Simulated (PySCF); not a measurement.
**Am⁵⁹⁺: ionisation energy**

Am⁵⁹⁺ [Kr] → Am⁶⁰⁺ [Ar] 3d10 4s2 4p5 [4p1/2^2 4p3/2^3, M_J = 3/2], as a difference of total energies. Calculation: PySCF 2.14, in an even-tempered Gaussian basis (16 s from 10 bohr⁻², ratio 2.8; 14 p from 13 bohr⁻², ratio 2.8; 8 d from 24 bohr⁻², ratio 2.8; 4 f from 59 bohr⁻², ratio 3); the two-component X2C-1e Hamiltonian. Correlated levels: [Ne] frozen; the 78 highest virtual spinors dropped. "Screened" scales the spin-orbit matrix elements by Boettger's factors to mimic the two-electron term; Breit and QED terms are absent.

| method | ionisation energy (eV) |
| --- | --- |
| GHF (spin-free) | 4043.0 |
| GMP2 (spin-free) | 4044.3 |
| GHF (screened spin-orbit) | 3945.8 |
| GMP2 (screened spin-orbit) | 3947.2 |

Breit and QED terms and the two-electron picture change are absent.

The spin-free rows lack the spin-orbit shift.

For comparison: 3956 ± 7 eV (theoretical estimate listed by NIST; NIST Atomic Spectra Database, ionization energies).
